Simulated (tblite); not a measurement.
A tight-binding relaxation on `C=C[C@@H]([SiH2]C)[GaH][O]C`.

Computed with GFN2-xTB geometry optimisation, gas phase (tblite 0.8.0). Start geometry: from a force field or distance geometry. A driver script takes a list of jobs; this job's settings line and coordinates (Å) are shown.

Command:
```bash
OMP_NUM_THREADS=1 python probes_run.py task.json out
```

Input:
```
{"job": {"kind": "relax", "xc": "GFN2-xTB", "basis": "xTB"}, "charge": 0, "multiplicity": 1}
C     -1.490100    -2.533100     0.150300
C     -1.075700    -1.324700     0.463500
C     -0.561400    -0.395500    -0.567300
Si    -1.936700     0.906800    -0.755100
C     -1.908300     2.034700     0.735700
Ga     1.125800     0.142000     0.078200
O      2.913900     0.721700    -0.753700
C      3.973900     0.330200     0.050600
H     -1.515000    -2.919400    -0.856300
H     -1.855000    -3.174700     0.940600
H     -1.079100    -1.006600     1.500100
H     -0.455200    -0.901300    -1.549300
H     -3.220100     0.166800    -0.782700
H     -1.795600     1.612500    -2.018900
H     -1.194800     1.602000     1.458500
H     -1.521000     3.038700     0.455600
H     -2.930700     2.119800     1.138600
H      1.777300    -1.156900     0.859600
H      4.563300     1.226900     0.267700
H      3.567300    -0.093300     0.997800
H      4.608400    -0.379800    -0.504700
```

Output:
```
step      E/eV     max force
  0    -659.72989    3.776
  1    -660.07084    2.234
  2    -660.29949    0.892
  3    -660.35869    0.896
  4    -660.40226    0.962
  5    -660.47438    0.678
  6    -660.50861    0.575
  7    -660.53818    0.629
  8    -660.56449    0.420
  9    -660.58868    0.395
... (183 lines left out)
193    -661.13016    0.021
194    -661.13022    0.017
195    -661.13027    0.015
196    -661.13031    0.014
197    -661.13035    0.014
198    -661.13038    0.012
199    -661.13041    0.010
200    -661.13043    0.011
201    -661.13045    0.011
202    -661.13047    0.009
```

«max force» is the largest atomic force in eV/Å.

Task: From which step on does the largest force stay under 0.1 eV/Å, and how much energy is left to gain from there?

Result: From step 89 (0.098 eV/Å), 41.0 meV above the end.

In short: energy lowered by 32.3 kcal/mol over 202 steps; largest atomic force 0.009 eV/Å at the end.

Task: Where do the atoms end?

Result: 1.099 Å rms from the input after alignment:
```
atom  x, y, z in Å
C1    -2.0936   -2.8334    0.1046
C2    -1.6056   -1.6328    0.3845
C3    -0.6274   -0.9036   -0.4480
Si4   -1.1636    0.8646   -0.9232
C5    -1.0916    1.9507    0.6376
Ga6    1.0647   -0.6904    0.7257
O7     2.4663    0.2415    0.3846
C8     3.4624    1.0768   -0.1583
H9    -1.7895   -3.3732   -0.7780
H10   -2.8142   -3.3197    0.7394
H11   -1.9399   -1.1181    1.2809
H12   -0.3863   -1.4767   -1.3490
H13   -2.5459    0.8358   -1.4292
H14   -0.2559    1.3879   -1.9569
H15   -0.0756    1.9528    1.0406
H16   -1.3733    2.9796    0.4375
H17   -1.7537    1.5726    1.4137
H18    1.3215   -1.3959    2.0980
H19    3.2002    2.1268   -0.0035
H20    4.4148    0.8734    0.3382
H21    3.5773    0.8982   -1.2303
```

Task: How long does this job take on one thread, AMD EPYC 9R45 (x86_64), no GPU, shared host with 96 logical CPUs at a one-minute load of 46?

Result: About 1.4 s.
Labels such as C1 count atoms from 1, the log's own numbers from 0.
